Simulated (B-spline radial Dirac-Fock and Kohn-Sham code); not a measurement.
Electron momentum distribution of Rn¹²⁺: Compton profiles

System: Rn¹²⁺ in the configuration 1s2 2s2 2p6 3s2 3p6 3d10 4s2 4p6 4d10 4f14 5s2 5p6 5d6.

Level of theory: the impulse approximation on relativistic Hartree-Fock (Dirac-Fock) wave functions, averaged over the configuration; an atomic code on a B-spline grid. pz is in atomic units of momentum; subshell profiles are per electron, for a selection of subshells; open shells are spread over both j values by their weights.

| pz | J total | J 1s1/2 | J 4d5/2 | J 4f5/2 | J 5d5/2 |
| --- | --- | --- | --- | --- | --- |
| 0 | 5.634 | 0.00824 | 0.0677 | 0.0539 | 0.161 |
| 0.3 | 5.612 | 0.00824 | 0.0677 | 0.0539 | 0.161 |
| 0.4 | 5.595 | 0.00823 | 0.0677 | 0.0539 | 0.161 |
| 0.5 | 5.573 | 0.00823 | 0.0677 | 0.0539 | 0.161 |
| 0.6 | 5.545 | 0.00823 | 0.0677 | 0.0539 | 0.161 |
| 0.8 | 5.472 | 0.00823 | 0.0677 | 0.0539 | 0.161 |
| 1 | 5.374 | 0.00823 | 0.0677 | 0.0539 | 0.160 |
| 1.2 | 5.248 | 0.00823 | 0.0677 | 0.0539 | 0.158 |
| 1.4 | 5.096 | 0.00823 | 0.0676 | 0.0539 | 0.155 |
| 1.6 | 4.919 | 0.00823 | 0.0676 | 0.0539 | 0.149 |
| 1.8 | 4.720 | 0.00823 | 0.0675 | 0.0538 | 0.141 |
| 2 | 4.507 | 0.00822 | 0.0674 | 0.0538 | 0.131 |
| 2.5 | 3.955 | 0.00822 | 0.0669 | 0.0537 | 0.0994 |
| 3 | 3.463 | 0.00821 | 0.0657 | 0.0535 | 0.0658 |
| 4 | 2.796 | 0.00819 | 0.0605 | 0.0519 | 0.0212 |
| 5 | 2.387 | 0.00817 | 0.0516 | 0.0484 | 0.00795 |
| 7 | 1.695 | 0.00811 | 0.0290 | 0.0367 | 0.00630 |
| 10 | 0.9785 | 0.00797 | 0.00768 | 0.0188 | 0.00240 |
| 15 | 0.4835 | 0.00766 | 0.00248 | 0.00467 | 0.000431 |
| 20 | 0.2737 | 0.00725 | 0.00215 | 0.00110 | 0.000389 |
| 30 | 0.1081 | 0.00625 | 0.000649 | 7.65e-05 | 0.000127 |
| 40 | 0.05128 | 0.00516 | 0.000147 | 7.78e-06 | 2.91e-05 |
| 60 | 0.01664 | 0.00322 | 9.72e-06 | < 1e-6 | 1.92e-06 |
| 100 | 0.003741 | 0.00114 | < 1e-6 | < 1e-6 | < 1e-6 |

J(0) = 5.634. The 5p3/2 subshell gives the largest part, 14 %.

Mean momentum ⟨p⟩ by subshell (a.u.): 1s1/2 98.3, 2s1/2 35.0, 2p1/2 45.7, 2p3/2 38.2, 3s1/2 17.5, 3p1/2 20.9, 3p3/2 18.6, 3d3/2 22.4, 3d5/2 21.7, 4s1/2 9.25, 4p1/2 10.4, 4p3/2 9.48, 4d3/2 10.6, 4d5/2 10.3, 4f5/2 11.1, 4f7/2 10.9, 5s1/2 4.47, 5p1/2 4.83, 5p3/2 4.44, 5d3/2 4.57, 5d5/2 4.46.

Values without a named source are computed, but for edge energies of neutral atoms, which are taken from tables.
